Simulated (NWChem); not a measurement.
```
              SMILES  formula       geometry optimised at
-  -----------------  -------  --------------------------
A        [I][InH][I]    InHI2         PBE-D3(BJ)/def2-SVP
B   [PH3]->[Ag][CH3]   CH6AgP         PBE-D3(BJ)/def2-SVP
C  [F][La]([Cl])[Cl]   LaCl2F               PBE0/def2-SVP
D         C[SiH](N)O  CH7NOSi  B3LYP/6-31G* (spherical d)
```

Rank by dipole moment, lowest first, as NWChem gives it at M06/def2-SVP; def2 core potentials past Kr. Flexible species stand in one conformer each, which need not be the lowest.

A (1.55 D), D (2.27 D), C (3.20 D), B (5.37 D)
